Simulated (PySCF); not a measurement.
These are PBE-D3(BJ)/def2-TZVP // B3LYP-D3(BJ)/def2-TZVP (PySCF) values and carry that method's errors. All species are isolated molecules in the gas phase. One relaxed conformer stands for a flexible species; it need not be the lowest. 

Reference species (SMILES): `C#CCCC` (neutral, multiplicity 1).

* **HOMO–LUMO gap**: 6.52 eV

Changed species: `C=CCC=C` (C–C–C–C torsion 117°, C–C–C–C torsion 117°).

### Question
What does the change do to the HOMO–LUMO gap?

### Answer
the HOMO–LUMO gap drops by 1.41 eV, to 5.11 eV.
